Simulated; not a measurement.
Reactions of `N=[C]([AlH2])[SiH3]`.

Program: an electronic-structure code. Geometries: PBE0-D4/def2-TZVP. ΔE: electronic, gas phase. CCSD(T)/CBS adds triple-zeta CCSD(T) − MP2 to the extrapolated MP2 energy (def2 sets, frozen cores). This one scheme is used for every species. DFT in def2-TZVPP. Each species was taken in one conformer, which may not be the lowest.

| reaction | CCSD(T)/CBS(def2) (kcal/mol) |
| --- | --- |
| `N=[C]([AlH2])[SiH3]` + `NC(O)=S` → `NC(=S)[O][AlH2]` + `N=C[SiH3]` | -28.1 |
| `N=[C]([AlH2])[SiH3]` + `CCSS` → `CCSS[SiH3]` + `N=[CH][AlH2]` | ? |
| `N=[C]([AlH2])[SiH3]` + silanol → `N=C([SiH3])O[SiH3]` + `[AlH3]` | -0.3 |
| `N=[C]([AlH2])[SiH3]` + `O[SiH](O)[SiH3]` → `O[SiH]([SiH3])[O][AlH2]` + `N=C[SiH3]` | -41.0 |

Problem. Fill in the missing values. (An estimate is asked.)

Solution. The calculation gave: `N=[C]([AlH2])[SiH3]` + `CCSS` → `CCSS[SiH3]` + `N=[CH][AlH2]`: -16.5 kcal/mol.

Largest T1 diagnostic: 0.017, for `NC(=S)[O][AlH2]`.

Wall-clock times of runs on species here: PBE0-D4/def2-TZVP vibrational analysis (10 runs), 6 s to 9.5 min each. They ran on 2 to 4 threads of various AMD EPYC, Arm Neoverse and Intel Xeon processors (where recorded), plus one NVIDIA H100 GPU for one of the runs. Some shared hosts and GPUs; development build.
